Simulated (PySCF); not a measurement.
## [Ra(H2CO)]2+ at several levels of theory

Computed with PySCF 2.14.0 (density fitting, no spin-orbit coupling) at the geometry relaxed with PBE0:

```xyz
5
[Ra(H2CO)]2+ (singlet)
Ra    0.0000    0.0000   -0.2144
O     0.0000    0.0000    2.3820
C     0.0000    0.0000    3.6065
H     0.9517    0.0000    4.1753
H    -0.9517    0.0000    4.1753
```

```tsv
level	basis	state	HOMO (eV)	gap (eV)	charge on Ra1 (e)	dipole about the centre of mass (D)	largest force component (eV/Å)
PBE0	Ra CRENBL with ECP78, O def2-SVP, C def2-SVP, H def2-SVP	singlet	-17.06	6.72	1.83	2.76	0.01
HF	the same	singlet	-21.11	13.07	1.89	2.98	1.53
BLYP	the same	singlet	-15.40	3.92	1.79	2.80	1.15
```

Charges are Mulliken's, which hang on the basis. The relaxation used the grid (50, 194), these runs (75, 302) or, all-electron (x2c bases, spin-free X2C Hamiltonian), (99, 590).

**Question.** What does PBE0 with Ra CRENBL with ECP78, O def2-TZVP, C def2-TZVP, H def2-TZVP give here?

**Answer.** state singlet, HOMO (eV) -17.12, gap (eV) 6.71, charge on Ra1 (e) 1.90, dipole about the centre of mass (D) 2.78, largest force component (eV/Å) 0.36. Time: 6.8 s on 2 threads of Intel(R) Xeon(R) Platinum 8488C (Sapphire Rapids) (shared host), from free ions and atoms.

In the first row's basis the gap widens with exact exchange: 3.9 eV for BLYP (none); 6.7 eV for PBE0 (a fixed share); 13.1 eV for Hartree–Fock (rising or full at long range).
